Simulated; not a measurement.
A nudged elastic band was laid between two geometries of CH7GeNSe (11 atoms, charge 0, multiplicity 1).

These are results of an electronic-structure code, RKS PBE-D4/def2-SVP, not measurements.

```json
{
 "movable images": "7",
 "climbing image": "yes",
 "spring": "5.0 eV/Å²",
 "optimiser": "quadratic models (default)",
 "start path": "IDPP",
 "force threshold": "0.03 eV/Å",
 "iteration limit": "60",
 "end points": "relaxed"
}
```

First end point:

```xyz
11
Properties=species:S:1:pos:R:3
N -1.353 0.439 0.039
C -0.010 0.794 -0.405
Ge 1.324 -0.561 0.244
Se 0.048 -2.543 0.198
H -2.082 0.901 -0.518
H -1.510 0.693 1.022
H 0.028 0.741 -1.512
H 0.334 1.814 -0.112
H 1.819 -0.194 1.678
H 2.558 -0.608 -0.700
H -1.090 -1.531 0.087
```

Last end point:

```xyz
11
Properties=species:S:1:pos:R:3
N -1.233 1.157 -0.256
C 0.168 1.008 -0.614
Ge 1.063 -0.579 0.221
Se -0.400 -2.447 -0.139
H -1.735 0.278 -0.453
H -1.334 1.320 0.754
H 0.268 0.904 -1.715
H 0.736 1.920 -0.332
H 1.171 -0.401 1.764
H 2.448 -0.981 -0.370
H -1.087 -2.236 1.160
```

Which bonds break or form, and what moves?

No bond is made or broken. The height of N1 over the plane of its neighbours goes from -0.36 to 0.39 Å.

Give the energies along the band, and the barrier.

The run converged. The highest image is number 4 of 0 to 8, 16.7 kJ/mol above the first end and 13.3 kJ/mol above the last; the last end lies 3.5 kJ/mol above the first. A vibrational analysis at the climbing image gives one clearly imaginary mode, 543i cm⁻¹: a first-order saddle point.

```json
{"image": "0", "path coordinate (Å)": "0.00", "energy (kJ/mol)": "0.0", "height of N1 over the plane of its neighbours (Å)": "-0.36"}
{"image": "1", "path coordinate (Å)": "0.24", "energy (kJ/mol)": "0.2", "height of N1 over the plane of its neighbours (Å)": "-0.36"}
{"image": "2", "path coordinate (Å)": "0.48", "energy (kJ/mol)": "1.6", "height of N1 over the plane of its neighbours (Å)": "-0.34"}
{"image": "3", "path coordinate (Å)": "0.72", "energy (kJ/mol)": "8.8", "height of N1 over the plane of its neighbours (Å)": "-0.20"}
{"image": "4", "path coordinate (Å)": "0.96", "energy (kJ/mol)": "16.7", "height of N1 over the plane of its neighbours (Å)": "0.04"}
{"image": "5", "path coordinate (Å)": "1.46", "energy (kJ/mol)": "7.0", "height of N1 over the plane of its neighbours (Å)": "0.34"}
{"image": "6", "path coordinate (Å)": "1.96", "energy (kJ/mol)": "5.0", "height of N1 over the plane of its neighbours (Å)": "0.37"}
{"image": "7", "path coordinate (Å)": "2.46", "energy (kJ/mol)": "3.8", "height of N1 over the plane of its neighbours (Å)": "0.39"}
{"image": "8", "path coordinate (Å)": "2.96", "energy (kJ/mol)": "3.5", "height of N1 over the plane of its neighbours (Å)": "0.39"}
```

What is the geometry of the highest image?


```xyz
11
Properties=species:S:1:pos:R:3:forces:R:3
N -1.291 0.789 -0.074 0.00 0.00 0.00
C 0.097 0.872 -0.405 0.00 0.00 0.00
Ge 1.265 -0.645 0.277 0.00 0.00 0.00
Se -0.213 -2.494 0.347 0.00 0.00 0.00
H -1.980 0.507 -0.763 0.00 0.00 0.00
H -1.615 0.915 0.881 0.00 0.00 0.00
H 0.214 0.873 -1.507 0.00 0.00 0.00
H 0.561 1.817 -0.041 0.00 0.00 0.00
H 1.830 -0.321 1.696 0.00 0.00 0.00
H 2.472 -0.943 -0.661 0.00 0.00 0.00
H -1.275 -1.428 0.272 0.00 0.00 0.00
```

What are the harmonic wavenumbers there?

543i, 47, 143, 221, 280, 304, 406, 463, 517, 574, 622, 722, 755, 852, 985, 1129, 1195, 1282, 1388, 1543, 2021, 2044, 2174, 2948, 3051, 3560, 3686 cm⁻¹.

The run took 4.9 min on 2 threads of Intel(R) Xeon(R) Platinum 8375C CPU @ 2.90GHz (Ice Lake) (shared host), peak memory 0.21 GiB.
